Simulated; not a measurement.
CH7NOSi2 can be A, `C=N[SiH2]O[SiH3]`, or B, `C=N[SiH2][SiH2]O`.

Calculated with an electronic-structure code (gas phase, PBE0-D4/def2-TZVP geometries, no zero-point term in ΔE). CBS: MP2 limit from def2 TZ/QZ plus the TZ coupled-cluster correction, frozen cores. DFT in def2-TZVPP. Each species was taken in one conformer, which may not be the lowest.

**Question.** Which is lower in electronic energy at CCSD(T)/CBS, and by how much? (Estimate.)

**Answer.** The calculation gave: A, by 31.2 kcal/mol.

**Question.** Give E(B) − E(A) in kcal/mol with PBE0-D4, BLYP-D4, B2PLYP, MP2/def2-TZVPP, r2SCAN-D4, CCSD(T)/def2-SVP, CCSD(T)/def2-TZVPP. (Best estimate.)

**Answer.** The program gave: PBE0-D4 26.6, BLYP-D4 28.9, B2PLYP 32.1, MP2/def2-TZVPP 32.7, r2SCAN-D4 29.2, CCSD(T)/def2-SVP 30.2, CCSD(T)/def2-TZVPP 31.3. None reverses the order clearly.

**Question.** Does the order hold for the free energy at 298.15 K (harmonic terms from PBE0-D4)? (Estimate.)

**Answer.** The calculation gave: Yes: G(B) − G(A) = +33.0 kcal/mol, for one conformer each. Modes under 60 cm⁻¹, often nearly free rotors, make the harmonic entropy too high.

Largest T1 diagnostic: 0.013.

From PBE to PBE0 (25 % exact exchange), in def2-TZVPP and without D4, E(B) − E(A) moves by +2.7 kcal/mol. In def2-TZVPP, CCSD(T) changes the Hartree–Fock value by −7.5 kcal/mol (the triples alone add −1.1 kcal/mol) and MP2 changes it by −6.0 kcal/mol.

Wall times of runs on species here (12 atoms): BLYP-D4/def2-TZVPP single point (2 runs), 1.3 to 2.4 s each; CCSD(T)/def2-SVP single point (2 runs), 3.1 to 6 s each; PBE0-D4/def2-TZVP relaxation (2 runs), 84 s to 3.2 min each; CCSD(T)/def2-TZVPP single point (2 runs), 3.3 to 3.6 min each. They ran on 4 threads of Arm Neoverse V1 (where recorded). Some hosts were shared with other jobs. The program was a development build.
